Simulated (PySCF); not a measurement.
# Correlation energy of Ac (actinium, neutral)

[Rn] 6d1 7s2, 2D determinant. Computed with PySCF 2.14 in cc-pVDZ-X2C, with scalar relativity by spin-free X2C-1e. Frozen: [Xe] 4f14 5d10; 11 electrons correlated.

```json
{"level": "CCSD", "correlation energy (mhartree)": "-221.65"}
{"level": "(T)", "correlation energy (mhartree)": "-9.42"}
{"level": "CCSD(T)", "correlation energy (mhartree)": "-231.07"}
```

Diagnostics: T1 = 0.050, D1 = 0.1725, largest double amplitude 0.074.

Spin-orbit coupling, absent here, splits the open shell strongly. T1 exceeds 0.03, a sign that the reference determinant is poor.

Cost of the coupled-cluster step: roughly 28 core-seconds, for 11 correlated electrons.
